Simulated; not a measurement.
Reactions of `FC1=CCB1`.

Calculated with an electronic-structure code (gas phase, PBE0-D4/def2-TZVP geometries, no zero-point term in ΔE). CCSD(T)/CBS adds triple-zeta CCSD(T) − MP2 to the extrapolated MP2 energy (def2 sets, frozen cores). This one scheme is used for every species, atoms too. Functionals use def2-TZVPP. Open shells (•) are unrestricted, without spin–orbit coupling. Spin–orbit coupling would lower the free atoms: a little for B, C, F.

```json
{"reaction": "`FC1=CCB1` → `BCC#CF`", "revPBE-D4 (kJ/mol)": "165", "PBE0-D4 (kJ/mol)": "170", "CCSD(T)/CBS(def2) (kJ/mol)": "151"}
{"reaction": "`FC1=CCB1` → `C#CB(C)F`", "revPBE-D4 (kJ/mol)": "-189", "PBE0-D4 (kJ/mol)": "-187", "CCSD(T)/CBS(def2) (kJ/mol)": "-225"}
{"reaction": "`FC1=CCB1` + HCl → `ClC1=CCB1` + H–F", "revPBE-D4 (kJ/mol)": "-27", "PBE0-D4 (kJ/mol)": "-24", "CCSD(T)/CBS(def2) (kJ/mol)": "-30"}
{"reaction": "`FC1=CCB1` + H₂ → `B1C=CC1` + H–F", "revPBE-D4 (kJ/mol)": "-82", "PBE0-D4 (kJ/mol)": "-93", "CCSD(T)/CBS(def2) (kJ/mol)": "-105"}
{"reaction": "`FC1=CCB1` → B• + 3 C• + F• + 4 H•", "revPBE-D4 (kJ/mol)": "3812", "PBE0-D4 (kJ/mol)": "3840", "CCSD(T)/CBS(def2) (kJ/mol)": "3757"}
{"reaction": "`FC1=CCB1` → `BC1(F)C=C1`", "revPBE-D4 (kJ/mol)": "136", "PBE0-D4 (kJ/mol)": "143", "CCSD(T)/CBS(def2) (kJ/mol)": "132"}
{"reaction": "`FC1=CCB1` → `C=C1BC1F`", "revPBE-D4 (kJ/mol)": "114", "PBE0-D4 (kJ/mol)": "126", "CCSD(T)/CBS(def2) (kJ/mol)": "123"}
```

Largest T1 diagnostic: 0.014, for `C=C1BC1F`.

Wall times of runs on species here (2 to 9 atoms): revPBE-D4/def2-TZVPP single point (10 runs), 0.1 to 3.4 s each; PBE0-D4/def2-TZVPP single point (10 runs), 0.05 to 4.7 s each; PBE0-D4/def2-TZVP relaxation (10 runs), 0.15 to 76 s each; PBE0-D4/def2-TZVP vibrational analysis (10 runs), 0.15 s to 3.2 min each. They ran on 2 threads of various AMD EPYC, Arm Neoverse and Intel Xeon processors (where recorded). Some hosts were shared with other jobs. The program was a development build.
